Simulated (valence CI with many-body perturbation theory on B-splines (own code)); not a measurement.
**Forbidden lines of Ac49+**

Computed by valence CI with perturbative core correlation (CI+MBPT): four valence electrons over a frozen Dirac-Fock core [Kr], a basis of 9 s, 9 p, 10 d, 8 f, 5 g, 3 h, 1 i functions for each j, with the one-electron correlation potential Σ1, the two-electron term Σ2, the three-electron term Σ3, Breit, model QED; selected CI, second order for the rest (own B-spline code, finite nucleus).

The last digits are not significant, and no measured levels were compared; by estimate large intervals hold to a few tenths of a per cent, small ones and those within an open d or f shell to about a per cent. The list stops below the first excitations out of the core. Only levels of the ground parity were solved; by the run's estimate the other parity begins above the list, which can be wrong where configurations are misplaced.

Lines 51 to 100 of 101 in falling wavelength, among levels below 173.32 eV, chosen from the decays that carry over 1 % of a level's rate. Wavelengths and rates use the calculated energies. Electric multipoles are in the length gauge, E1 and E2 with the static RPA response of the core. S is in atomic units (e²a₀⁴ for E2 and M2, e²a₀⁶ for E3), for M1 in squared Bohr magnetons. Weak lines are less certain than strong ones. Lines between different terms over intervals too small for the method are left out, as are lines whose strength nearly cancels. The highest levels of a list are the least certain.

Levels are named by their leading jj configuration (3d3/2^4 stands for four electrons in 3d with j = 3/2), which in mixed levels can hold well under half, so a name can repeat and another be missing. Letters in brackets count levels of one name in rising energy.

| λ vac (nm) | Upper | Lower | Type | A (s⁻¹) | S (a.u.) |
| --- | --- | --- | --- | --- | --- |
| 25.29 | (4d3/2^2 4d5/2^2) J=2 [b] | (4d3/2^3 4d5/2) J=3 | M1 | 6.44e+03 | 1.93e-02 |
| 25.21 | (4d3/2^2 4d5/2^2) J=3 [b] | (4d3/2^3 4d5/2) J=2 | M1 | 1.91e+04 | 7.94e-02 |
| 25.00 | (4d3/2 4d5/2^3) J=3 [b] | (4d3/2^2 4d5/2^2) J=2 [b] | M1 | 2.47e+05 | 1.00e+00 |
| 24.85 | (4d3/2 4d5/2^3) J=5 | (4d3/2^2 4d5/2^2) J=5 | M1 | 3.28e+05 | 2.05e+00 |
| 24.83 | (4d3/2 4d5/2^3) J=2 [a] | (4d3/2^2 4d5/2^2) J=3 [b] | M1 | 5.64e+05 | 1.60e+00 |
| 24.66 | (4d3/2 4d5/2^3) J=3 [b] | (4d3/2^2 4d5/2^2) J=4 [b] | M1 | 1.91e+05 | 7.44e-01 |
| 24.61 | (4d3/2 4d5/2^3) J=1 [b] | (4d3/2^2 4d5/2^2) J=2 [c] | M1 | 5.15e+05 | 8.55e-01 |
| 24.59 | (4d3/2 4d5/2^3) J=6 | (4d3/2^2 4d5/2^2) J=5 | M1 | 5.48e+05 | 3.93e+00 |
| 24.52 | (4d3/2^2 4d5/2^2) J=2 [b] | (4d3/2^3 4d5/2) J=2 | M1 | 2.77e+05 | 7.56e-01 |
| 24.51 | (4d3/2 4d5/2^3) J=3 [c] | (4d3/2^2 4d5/2^2) J=2 [c] | M1 | 3.76e+05 | 1.44e+00 |
| 24.47 | (4d3/2^2 4d5/2^2) J=3 [b] | (4d3/2^3 4d5/2) J=4 | M1 | 5.18e+05 | 1.97e+00 |
| 24.32 | (4d3/2 4d5/2^3) J=3 [b] | (4d3/2^2 4d5/2^2) J=3 [b] | M1 | 5.51e+05 | 2.06e+00 |
| 24.27 | (4d3/2 4d5/2^3) J=3 [a] | (4d3/2^2 4d5/2^2) J=2 [a] | M1 | 1.39e+06 | 5.17e+00 |
| 24.13 | (4d3/2^2 4d5/2^2) J=4 [b] | (4d3/2^3 4d5/2) J=4 | M1 | 3.96e+03 | 1.86e-02 |
| 24.13 | (4d3/2 4d5/2^3) J=2 [a] | (4d3/2^2 4d5/2^2) J=1 | M1 | 2.10e+05 | 5.47e-01 |
| 23.79 | (4d3/2^3 4d5/2) J=2 | (4d3/2^4) J=0 | E2 | 1.17e+03 | 3.98e-03 |
| 23.59 | (4d3/2 4d5/2^3) J=2 [b] | (4d3/2^2 4d5/2^2) J=2 [c] | M1 | 5.82e+05 | 1.42e+00 |
| 23.49 | (4d3/2 4d5/2^3) J=5 | (4d3/2^2 4d5/2^2) J=4 [a] | M1 | 2.07e+05 | 1.09e+00 |
| 23.15 | (4d3/2 4d5/2^3) J=1 [a] | (4d3/2^2 4d5/2^2) J=0 [a] | M1 | 1.08e+06 | 1.49e+00 |
| 23.12 | (4d3/2 4d5/2^3) J=1 [a] | (4d3/2^2 4d5/2^2) J=2 [a] | M1 | 1.21e+06 | 1.66e+00 |
| 22.40 | (4d3/2^2 4d5/2^2) J=2 [c] | (4d3/2^3 4d5/2) J=3 | M1 | 8.83e+05 | 1.84e+00 |
| 22.20 | (4d3/2 4d5/2^3) J=0 | (4d3/2^2 4d5/2^2) J=1 | M1 | 1.10e+06 | 4.48e-01 |
| 22.17 | (4d3/2 4d5/2^3) J=2 [a] | (4d3/2^2 4d5/2^2) J=3 [a] | M1 | 4.90e+05 | 9.91e-01 |
| 21.87 | (4d3/2 4d5/2^3) J=1 [b] | (4d3/2^2 4d5/2^2) J=2 [b] | M1 | 3.54e+04 | 4.12e-02 |
| 21.80 | (4d3/2^2 4d5/2^2) J=2 [c] | (4d3/2^3 4d5/2) J=2 | M1 | 2.98e+05 | 5.72e-01 |
| 21.77 | (4d3/2 4d5/2^3) J=3 [b] | (4d3/2^2 4d5/2^2) J=3 [a] | M1 | 1.45e+05 | 3.87e-01 |
| 21.54 | (4d3/2 4d5/2^3) J=3 [c] | (4d3/2^2 4d5/2^2) J=4 [b] | M1 | 6.21e+04 | 1.61e-01 |
| 21.52 | (4d3/2 4d5/2^3) J=3 [b] | (4d3/2^2 4d5/2^2) J=4 [a] | M1 | 1.64e+05 | 4.23e-01 |
| 21.45 | (4d3/2^2 4d5/2^2) J=4 [c] | (4d3/2^3 4d5/2) J=3 | M1 | 3.15e+05 | 1.04e+00 |
| 21.19 | (4d3/2^2 4d5/2^2) J=2 [b] | (4d3/2^3 4d5/2) J=1 | M1 | 3.83e+04 | 6.75e-02 |
| 21.09 | (4d3/2 4d5/2^3) J=4 [b] | (4d3/2^2 4d5/2^2) J=3 [b] | M1 | 3.64e+05 | 1.14e+00 |
| 21.06 | (4d3/2 4d5/2^3) J=2 [b] | (4d3/2^2 4d5/2^2) J=2 [b] | M1 | 3.73e+04 | 6.46e-02 |
| 20.83 | (4d3/2 4d5/2^3) J=1 [b] | (4d3/2^2 4d5/2^2) J=1 | M1 | 2.74e+05 | 2.75e-01 |
| 20.83 | (4d3/2 4d5/2^3) J=3 [b] | (4d3/2^2 4d5/2^2) J=2 [a] | M1 | 3.42e+04 | 8.04e-02 |
| 20.58 | (4d3/2 4d5/2^3) J=2 [b] | (4d3/2^2 4d5/2^2) J=3 [b] | M1 | 1.09e+05 | 1.76e-01 |
| 20.10 | (4d3/2 4d5/2^3) J=2 [b] | (4d3/2^2 4d5/2^2) J=1 | M1 | 2.32e+05 | 3.50e-01 |
| 19.83 | (4d3/2 4d5/2^3) J=4 [b] | (4d3/2^2 4d5/2^2) J=5 | M1 | 4.31e+05 | 1.12e+00 |
| 19.32 | (4d3/2^2 4d5/2^2) J=2 [d] | (4d3/2^3 4d5/2) J=3 | M1 | 1.56e+04 | 2.08e-02 |
| 19.32 | (4d3/2^2 4d5/2^2) J=2 [d] | (4d3/2^3 4d5/2) J=3 | E2 | 2.40e+03 | 2.88e-03 |
| 19.29 | (4d3/2 4d5/2^3) J=3 [c] | (4d3/2^2 4d5/2^2) J=3 [a] | M1 | 7.93e+04 | 1.48e-01 |
| 19.14 | (4d3/2 4d5/2^3) J=4 [b] | (4d3/2^2 4d5/2^2) J=3 [a] | M1 | 2.65e+04 | 6.20e-02 |
| 18.95 | (4d3/2 4d5/2^3) J=4 [b] | (4d3/2^2 4d5/2^2) J=4 [a] | M1 | 1.01e+05 | 2.29e-01 |
| 18.87 | (4d3/2^2 4d5/2^2) J=2 [d] | (4d3/2^3 4d5/2) J=2 | M1 | 3.56e+04 | 4.43e-02 |
| 18.87 | (4d3/2^2 4d5/2^2) J=2 [d] | (4d3/2^3 4d5/2) J=2 | E2 | 7.62e+02 | 8.13e-04 |
| 18.72 | (4d3/2 4d5/2^3) J=2 [b] | (4d3/2^2 4d5/2^2) J=3 [a] | M1 | 1.73e+05 | 2.11e-01 |
| 18.64 | (4d3/2 4d5/2^3) J=1 [b] | (4d3/2^2 4d5/2^2) J=0 [a] | M1 | 9.84e+04 | 7.09e-02 |
| 18.62 | (4d3/2 4d5/2^3) J=1 [b] | (4d3/2^2 4d5/2^2) J=2 [a] | M1 | 3.10e+05 | 2.23e-01 |
| 16.83 | (4d3/2^2 4d5/2^2) J=2 [d] | (4d3/2^3 4d5/2) J=1 | M1 | 1.86e+03 | 1.64e-03 |
| 16.71 | (4d3/2^2 4d5/2^2) J=0 [b] | (4d3/2^3 4d5/2) J=2 | E2 | 7.48e+03 | 8.69e-04 |
| 15.09 | (4d3/2^2 4d5/2^2) J=0 [b] | (4d3/2^3 4d5/2) J=1 | M1 | 2.71e+05 | 3.46e-02 |

Timing: the run behind this took 1.9 min of wall time on one thread of Arm Neoverse V2. The host was shared with other jobs, which can slow a run.
